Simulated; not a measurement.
Results of a calculation; reference values are marked as such.
All-electron atom: Sc IV in [Ar]. Level of theory: non-relativistic Kohn-Sham, TASK exchange with Perdew-Wang LDA correlation, spin-polarised, spherical densities, point nucleus; meta-GGA in the generalised Kohn-Sham scheme (a radial shooting solver on a logarithmic mesh with Libxc functionals).

Radial electron density D(r) = 4 pi r^2 rho(r):

```
   r/bohr * D(r) (the largest magnitude, 26.2, reaches the edge; | marks zero)
 0.006078 |    *
 0.006853 |     *
 0.007665 |      *
 0.008642 |       *
 0.009744 |         *
   0.0109 |           *
  0.01229 |              *
  0.01385 |                *
   0.0155 |                   *
  0.01747 |                       *
  0.01954 |                          *
  0.02204 |                              *
  0.02484 |                                   *
  0.02779 |                                      *
  0.03133 |                                          *
  0.03533 |                                              *
  0.03951 |                                                *
  0.04455 |                                                  *
  0.05023 |                                                   *
  0.05618 |                                                  *
  0.06335 |                                                 *
  0.07085 |                                               *
  0.07989 |                                            *
  0.09007 |                                         *
   0.1007 |                                       *
   0.1136 |                                     *
   0.1281 |                                      *
   0.1433 |                                        *
   0.1615 |                                            *
   0.1807 |                                                *
   0.2037 |                                                    *
   0.2297 |                                                      *
   0.2569 |                                                      *
   0.2896 |                                                  *
   0.3266 |                                            *
   0.3653 |                                    *
   0.4118 |                            *
   0.4643 |                    *
   0.5194 |               *
   0.5856 |             *
    0.655 |             *
   0.7385 |               *
   0.8327 |                 *
   0.9314 |                 *
     1.05 |                *
    1.184 |              *
    1.324 |           *
    1.493 |       *
    1.684 |    *
    1.883 |  *
    2.123 |*
    2.375 |*
    2.677 *
    3.019 *
    3.377 *
    3.807 *
```

D(r) has 3 maxima, at r = 0.0510, 0.239, 0.931 bohr, and minima at 0.116, 0.609 bohr, inside which lie 2.15, 10.32 electrons.

The calculation behind this took 0.09 s of wall time on one thread (processor not recorded).
